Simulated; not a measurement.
Species: Rn7+. Configuration: [Xe] 4f14 5d10 6s1 (the NIST ground configuration). Method: scalar-relativistic Kohn-Sham, PBE, spin-unpolarised, spherical densities, point nucleus; computed with a radial shooting solver on a logarithmic mesh with Libxc functionals.

Normalised radial functions P(r) = r R(r), r in bohr:

| r | 5s | 7s |
|---|---|---|
| 0.00108 | 0.1213 | 0.0340 |
| 0.001705 | 0.1617 | 0.0453 |
| 0.002711 | 0.2074 | 0.0581 |
| 0.004277 | 0.2460 | 0.0690 |
| 0.006803 | 0.2536 | 0.0711 |
| 0.01073 | 0.1886 | 0.0528 |
| 0.01693 | 0.0108 | 0.0029 |
| 0.02693 | -0.2564 | -0.0720 |
| 0.04249 | -0.3884 | -0.1086 |
| 0.06758 | -0.0525 | -0.0135 |
| 0.1066 | 0.5129 | 0.1439 |
| 0.1696 | 0.1641 | 0.0387 |
| 0.2676 | -0.7745 | -0.2144 |
| 0.4255 | 0.0742 | 0.0725 |
| 0.6714 | 1.3628 | 0.2828 |
| 1.068 | 0.8024 | -0.3281 |
| 1.685 | 0.1149 | -0.2252 |
| 2.679 | 0.0026 | 0.6859 |
| 4.227 | 0.0000 | 0.3948 |
| 6.723 | 0.0000 | 0.0245 |

5s: eigenvalue -287.77 eV, 4 radial nodes at r = 0.0173, 0.0703, 0.182, 0.417 bohr, <r> = 0.767 bohr, 90 % of the charge inside 1.09 bohr. 7s (empty): eigenvalue -50.093 eV, 6 radial nodes at r = 0.0173, 0.0701, 0.180, 0.398, 0.859, 1.88 bohr, <r> = 2.98 bohr, 90 % of the charge inside 4.12 bohr.

The run behind this took 0.22 s of wall time on one thread (processor not recorded).
